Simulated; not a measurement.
Input:

Input:
```yaml
crystal:
  periodic: [false, false, false]
  atoms:
    - {symbol: Zr, position_ang: [0.06422498, 0.21438028, 0.09000312]}
    - {symbol: F, position_ang: [1.58486189, -0.69147257, -0.44163610]}
    - {symbol: F, position_ang: [-0.81867249, -0.74462496, 1.40009749]}
    - {symbol: F, position_ang: [-1.05163377, 0.48329629, -1.35847528]}
basis:
  gaussian:
    orbitals: def2-TZVPD
hamiltonian:
  xc: {name: BHLYP}
total_charge: 1
output: {forces: true}
```

Question: What final total energy does it print?

Answer: -346.44513 Eh (BHLYP/def2-TZVPD). The basis has 160 functions.

The spin state was set by rule; other spins were not relaxed.
